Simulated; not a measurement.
`N[SiH](F)OCF` + H₂ → `CO[SiH](N)F` + H–F  (hydrogenolysis of a C–F bond)

Isolated molecules relaxed with PBE0-D4/def2-TZVP; ΔE leaves out vibrations. CCSD(T)/CBS adds triple-zeta CCSD(T) − MP2 to the extrapolated MP2 energy (def2 sets, frozen cores). This one scheme is used for every species. DFT in def2-TZVPP. B3LYP here is the variant with VWN-RPA as its local correlation; programs differ in this. One conformer a species, not always the lowest.

(1) Is it downhill or uphill in electronic energy at CCSD(T)/CBS, and by how much? (Estimate.)

(2) What do these levels give: r2SCAN-D4, PBE0-D4, B3LYP-D4, PBE0, MP2/def2-QZVPP, MP2/CBS(def2)? (Best estimate.)

Largest T1 diagnostic among the species: 0.011.

## Answers

(1) The program gave: Downhill: ΔE = -71.6 kJ/mol.

(2) The calculation gave: r2SCAN-D4 -55.7, PBE0-D4 -64.6, B3LYP-D4 -60.2, PBE0 -65.7, MP2/def2-QZVPP -74.5, MP2/CBS(def2) -76.1 kJ/mol.

From PBE to PBE0 (25 % exact exchange), in def2-TZVPP and without D4, ΔE moves by −6.1 kJ/mol.

Wall-clock times of runs on species here (2 to 11 atoms): CCSD(T)/def2-QZVPP single point (2 runs), 0.15 to 0.75 s each on 2 threads; CCSD(T)/def2-TZVPP single point (4 runs), 0.1 s to 5.3 min each on 2 to 4 threads. The processor was Arm Neoverse V2 (where recorded). Some hosts were shared, and the program was a development build.
